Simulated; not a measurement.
The numbers below are computed, except where a source is named.
All-electron atom: Am47+ in [Kr] 4d10 4f2.

Code: a radial shooting solver on a logarithmic mesh with Libxc functionals. Model: Dirac Kohn-Sham, LB94 model potential, spin-unpolarised, spherical densities, finite nucleus; open shells fill j = l - 1/2 first; Fermi nuclear charge, rms radius 5.9048 fm.

Energy parts (Ry):
| part | energy |
|---|---|
| kinetic | 73133.7385 |
| electron-nucleus | -143579.2281 |
| Hartree | 13169.3713 |
(The LB94 potential has no energy functional, so no total or exchange-correlation energy is given.)

Orbitals (lengths in bohr, moments of r in powers of bohr):
orbital	occ.	eigenvalue (Ry)	<1/r>	<r>	<r^2>
1s1/2	2	-9380.902	129.9	0.01300	0.0002385
2s1/2	2	-1904.931	33.11	0.05371	0.003490
2p1/2	2	-1847.952	33.17	0.04322	0.002380
2p3/2	4	-1515.227	23.70	0.05388	0.003539
3s1/2	2	-603.6919	12.07	0.1393	0.02234
3p1/2	2	-577.2691	12.00	0.1304	0.01995
3p3/2	4	-499.0003	9.513	0.1489	0.02575
3d3/2	4	-456.8640	9.397	0.1282	0.01923
3d5/2	6	-441.2319	8.912	0.1336	0.02075
4s1/2	2	-259.1175	5.492	0.2889	0.09422
4p1/2	2	-247.1434	5.417	0.2844	0.09207
4p3/2	4	-223.2813	4.548	0.3148	0.1123
4d3/2	4	-204.3465	4.426	0.3034	0.1056
4d5/2	6	-199.6656	4.255	0.3117	0.1112
4f5/2	2	-176.7650	4.082	0.2832	0.09116
4f7/2	0	-175.3268	4.020	0.2868	0.09336
5s1/2	0	-143.5563	3.015	0.5098	0.2907
5p1/2	0	-137.9006	2.965	0.5117	0.2941
5p3/2	0	-128.1040	2.616	0.5511	0.3408

The highest occupied level is 4f5/2 at -2405.0 eV. The electron density at the nucleus is 7.881e+06 e/bohr^3. The density falls to 0.001 e/bohr^3 at r = 0.89 bohr.

The calculation behind this needed 0.08 s (wall time) on one thread (processor not recorded).
